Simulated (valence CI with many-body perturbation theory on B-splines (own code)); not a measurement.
Mt LXI: E2, M1 decay

Level of theory: valence CI with perturbative core correlation (CI+MBPT): three valence electrons over a frozen Dirac-Fock core [Kr] 4d10, radial functions for each j: 8 s, 8 p, 9 d, 9 f, 6 g, 3 h, 2 i, with the one-electron correlation potential Σ1 (screened to all orders), the two-electron term Σ2, the three-electron term Σ3, Breit, model QED; selected single and double excitations, second order for the rest (own B-spline code, finite nucleus).

The last digits are not significant, and no measured levels were compared; by estimate large intervals hold to a few tenths of a per cent, small ones and those within an open d or f shell to about a per cent. Core correlation moves these levels by up to 11000 cm⁻¹, and in measured spectra 5 to 20 % of such shifts remained as error; rates that hang on mixing are uncertain with them. Only levels of the ground parity were solved; by the run's estimate the other parity begins above the list, which can be wrong where configurations are misplaced. The start configuration was taken from a lighter ion of the sequence.

Lines 1 to 50 of 120 in falling wavelength, among levels below 1198900 cm⁻¹, chosen from the decays that carry over 1 % of a level's rate. Wavelengths and rates use the calculated energies. Electric multipoles are in the length gauge, E1 and E2 with the static RPA response of the core. S is in atomic units (e²a₀⁴ for E2 and M2, e²a₀⁶ for E3), for M1 in squared Bohr magnetons. Weak lines are less certain than strong ones. Lines between different terms over intervals too small for the method are left out, as are lines whose strength nearly cancels. The highest levels of a list are the least certain.

Levels are named by their leading jj configuration (3d3/2^4 stands for four electrons in 3d with j = 3/2), which in mixed levels can hold well under half, so a name can repeat and another be missing. Letters in brackets count levels of one name in rising energy.

| λ vac (Å) | Upper | Lower | Type | A (s⁻¹) | S (a.u.) |
| --- | --- | --- | --- | --- | --- |
| 3066 | (4f5/2^2 4f7/2) J=9/2 [b] | (4f5/2^2 4f7/2) J=11/2 [b] | M1 | 2.13e+02 | 2.28e+00 |
| 2840 | (4f5/2^2 4f7/2) J=15/2 | (4f5/2^2 4f7/2) J=13/2 | M1 | 2.91e+02 | 3.95e+00 |
| 1932 | (4f5/2^3) J=5/2 | (4f5/2^3) J=3/2 | M1 | 3.85e+01 | 6.18e-02 |
| 1776 | (4f5/2^2 4f7/2) J=9/2 [b] | (4f5/2^2 4f7/2) J=7/2 [b] | M1 | 1.71e+03 | 3.55e+00 |
| 1507 | (4f5/2^2 4f7/2) J=11/2 [b] | (4f5/2^2 4f7/2) J=13/2 | M1 | 4.52e+02 | 6.88e-01 |
| 1447 | (4f5/2^2 4f7/2) J=13/2 | (4f5/2^2 4f7/2) J=11/2 [a] | M1 | 3.76e+03 | 5.91e+00 |
| 1038 | (4f5/2^2 4f7/2) J=11/2 [b] | (4f5/2^2 4f7/2) J=9/2 [a] | M1 | 1.10e+03 | 5.45e-01 |
| 818.5 | (4f5/2^2 4f7/2) J=7/2 [c] | (4f5/2^2 4f7/2) J=9/2 [b] | M1 | 2.95e+03 | 4.79e-01 |
| 775.4 | (4f5/2^2 4f7/2) J=9/2 [b] | (4f5/2^2 4f7/2) J=9/2 [a] | M1 | 2.00e+03 | 3.46e-01 |
| 767.6 | (4f5/2^3) J=5/2 | (4f5/2^3) J=9/2 | E2 | 3.60e+00 | 5.13e-03 |
| 738.0 | (4f5/2^2 4f7/2) J=11/2 [b] | (4f5/2^2 4f7/2) J=11/2 [a] | M1 | 1.20e+03 | 2.14e-01 |
| 632.4 | (4f5/2^2 4f7/2) J=7/2 [c] | (4f5/2^2 4f7/2) J=5/2 [b] | M1 | 1.74e+04 | 1.31e+00 |
| 597.8 | (4f5/2 4f7/2^2) J=7/2 [c] | (4f5/2 4f7/2^2) J=7/2 [a] | M1 | 6.05e+03 | 3.83e-01 |
| 594.8 | (4f5/2^2 4f7/2) J=9/2 [b] | (4f5/2^2 4f7/2) J=11/2 [a] | M1 | 4.40e+02 | 3.44e-02 |
| 592.0 | (4f5/2 4f7/2^2) J=5/2 [c] | (4f5/2 4f7/2^2) J=5/2 [b] | M1 | 1.02e+04 | 4.72e-01 |
| 560.3 | (4f5/2^2 4f7/2) J=7/2 [c] | (4f5/2^2 4f7/2) J=7/2 [b] | M1 | 2.12e+03 | 1.11e-01 |
| 548.9 | (4f5/2 4f7/2^2) J=5/2 [c] | (4f5/2 4f7/2^2) J=3/2 [b] | M1 | 2.87e+04 | 1.05e+00 |
| 508.9 | (4f5/2 4f7/2^2) J=7/2 [b] | (4f5/2^2 4f7/2) J=7/2 [c] | M1 | 8.03e+04 | 3.14e+00 |
| 463.1 | (4f7/2^3) J=15/2 | (4f5/2 4f7/2^2) J=17/2 | M1 | 1.33e+04 | 7.81e-01 |
| 462.4 | (4f5/2^2 4f7/2) J=7/2 [c] | (4f5/2^2 4f7/2) J=7/2 [a] | M1 | 1.24e+03 | 3.62e-02 |
| 455.2 | (4f5/2^2 4f7/2) J=7/2 [c] | (4f5/2^2 4f7/2) J=5/2 [a] | M1 | 1.11e+04 | 3.11e-01 |
| 441.6 | (4f5/2 4f7/2^2) J=9/2 [c] | (4f5/2^2 4f7/2) J=7/2 [c] | M1 | 2.05e+04 | 6.55e-01 |
| 429.6 | (4f5/2^2 4f7/2) J=5/2 [a] | (4f5/2^3) J=5/2 | M1 | 3.66e+04 | 6.45e-01 |
| 424.0 | (4f5/2^2 4f7/2) J=3/2 [a] | (4f5/2^3) J=5/2 | M1 | 2.34e+04 | 2.65e-01 |
| 423.4 | (4f5/2^2 4f7/2) J=7/2 [a] | (4f5/2^3) J=5/2 | M1 | 1.22e+04 | 2.74e-01 |
| 416.2 | (4f5/2 4f7/2^2) J=11/2 [a] | (4f5/2^2 4f7/2) J=11/2 [b] | M1 | 2.87e+04 | 9.19e-01 |
| 405.9 | (4f5/2 4f7/2^2) J=9/2 [b] | (4f5/2^2 4f7/2) J=9/2 [b] | M1 | 1.29e+05 | 3.21e+00 |
| 395.4 | (4f5/2 4f7/2^2) J=13/2 [a] | (4f5/2^2 4f7/2) J=13/2 | M1 | 9.82e+04 | 3.15e+00 |
| 391.3 | (4f5/2 4f7/2^2) J=7/2 [c] | (4f5/2^2 4f7/2) J=7/2 [c] | M1 | 9.57e+04 | 1.70e+00 |
| 390.0 | (4f5/2 4f7/2^2) J=3/2 [a] | (4f5/2^2 4f7/2) J=3/2 [b] | M1 | 1.64e+04 | 1.44e-01 |
| 388.0 | (4f5/2 4f7/2^2) J=3/2 [a] | (4f5/2^2 4f7/2) J=5/2 [b] | M1 | 4.86e+04 | 4.21e-01 |
| 374.9 | (4f5/2 4f7/2^2) J=7/2 [a] | (4f5/2^2 4f7/2) J=7/2 [b] | M1 | 6.38e+04 | 9.97e-01 |
| 374.7 | (4f5/2 4f7/2^2) J=11/2 [b] | (4f5/2^2 4f7/2) J=9/2 [b] | M1 | 9.75e+04 | 2.28e+00 |
| 370.3 | (4f5/2 4f7/2^2) J=15/2 | (4f5/2^2 4f7/2) J=15/2 | M1 | 2.35e+05 | 7.07e+00 |
| 365.0 | (4f5/2^2 4f7/2) J=7/2 [b] | (4f5/2^3) J=5/2 | M1 | 4.72e+05 | 6.81e+00 |
| 356.7 | (4f5/2 4f7/2^2) J=5/2 [a] | (4f5/2^2 4f7/2) J=3/2 [b] | M1 | 5.23e+04 | 5.28e-01 |
| 351.4 | (4f5/2^2 4f7/2) J=5/2 [a] | (4f5/2^3) J=3/2 | M1 | 3.57e+05 | 3.45e+00 |
| 349.0 | (4f7/2^3) J=9/2 | (4f5/2 4f7/2^2) J=9/2 [b] | M1 | 5.69e+04 | 8.97e-01 |
| 347.7 | (4f5/2^2 4f7/2) J=3/2 [a] | (4f5/2^3) J=3/2 | M1 | 3.47e+05 | 2.16e+00 |
| 345.6 | (4f7/2^3) J=15/2 | (4f5/2 4f7/2^2) J=15/2 | M1 | 2.94e+05 | 7.20e+00 |
| 344.8 | (4f5/2 4f7/2^2) J=9/2 [a] | (4f5/2^2 4f7/2) J=7/2 [a] | M1 | 2.02e+05 | 3.07e+00 |
| 342.0 | (4f5/2^2 4f7/2) J=11/2 [a] | (4f5/2^3) J=9/2 | M1 | 7.02e+05 | 1.25e+01 |
| 341.2 | (4f7/2^3) J=11/2 | (4f5/2 4f7/2^2) J=11/2 [b] | M1 | 2.27e+05 | 4.01e+00 |
| 339.8 | (4f5/2^2 4f7/2) J=5/2 [b] | (4f5/2^3) J=5/2 | M1 | 2.73e+05 | 2.38e+00 |
| 338.3 | (4f5/2^2 4f7/2) J=3/2 [b] | (4f5/2^3) J=5/2 | M1 | 1.54e+05 | 8.86e-01 |
| 333.9 | (4f5/2 4f7/2^2) J=11/2 [b] | (4f5/2^2 4f7/2) J=11/2 [b] | M1 | 2.85e+05 | 4.72e+00 |
| 333.1 | (4f5/2 4f7/2^2) J=1/2 | (4f5/2^2 4f7/2) J=3/2 [b] | M1 | 4.34e+05 | 1.19e+00 |
| 332.1 | (4f5/2 4f7/2^2) J=1/2 | (4f5/2^2 4f7/2) J=1/2 | M1 | 5.46e+04 | 1.48e-01 |
| 331.1 | (4f5/2 4f7/2^2) J=5/2 [a] | (4f5/2^2 4f7/2) J=7/2 [b] | M1 | 7.90e+04 | 6.38e-01 |
| 330.4 | (4f5/2 4f7/2^2) J=9/2 [b] | (4f5/2^2 4f7/2) J=7/2 [b] | M1 | 5.65e+05 | 7.55e+00 |

Run time: the calculation behind this took 3.3 min (wall time) on one thread of Intel Xeon Platinum 8259CL (Skylake/Cascade Lake). The host was shared, so the time is rough.
